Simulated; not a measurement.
Consider the ligand exchange at the Si–S bond: `C[SiH](F)S[SiH3]` + `N[SiH](Cl)Cl` → `C[SiH](F)N[SiH](Cl)Cl` + `[SiH3]S`.

Isolated molecules relaxed with PBE0-D4/def2-TZVP; ΔE leaves out vibrations. CBS: MP2 limit from def2 TZ/QZ plus the TZ coupled-cluster correction, frozen cores. DFT in def2-TZVPP. Each species was taken in one conformer, which may not be the lowest.

Q: Is it downhill or uphill in electronic energy at CCSD(T)/CBS, and by how much? (An estimate is asked.)

A: Computed: Downhill: ΔE = -6.5 kJ/mol.

Q: What do these levels give: PBE-D4, ωB97X-V, ωB97M-V, B2PLYP, PBE, PBE0, MP2/def2-TZVPP, SCS-MP2/def2-TZVPP, HF/def2-QZVPP, MP2/def2-QZVPP, HF/CBS(def2), MP2/CBS(def2)? (Estimate.)

A: The calculation gave: PBE-D4 2.7, ωB97X-V -6.2, ωB97M-V -6.5, B2PLYP -7.2, PBE 3.6, PBE0 1.0, MP2/def2-TZVPP -6.7, SCS-MP2/def2-TZVPP -10.0, HF/def2-QZVPP -14.7, MP2/def2-QZVPP -4.5, HF/CBS(def2) -14.8, MP2/CBS(def2) -2.4 kJ/mol.

Largest T1 diagnostic among the species: 0.011.

In def2-TZVPP, CCSD(T) changes the Hartree–Fock value by +3.1 kJ/mol (the triples alone add +1.7 kJ/mol) and MP2 changes it by +7.2 kJ/mol.

Wall-clock times of runs on species here: PBE0-D4/def2-TZVP vibrational analysis (3 runs), 28 s to 2.7 min each. They ran on 2 to 4 threads of AMD EPYC 7R13 or Arm Neoverse V2 (where recorded). Some shared hosts; development build.
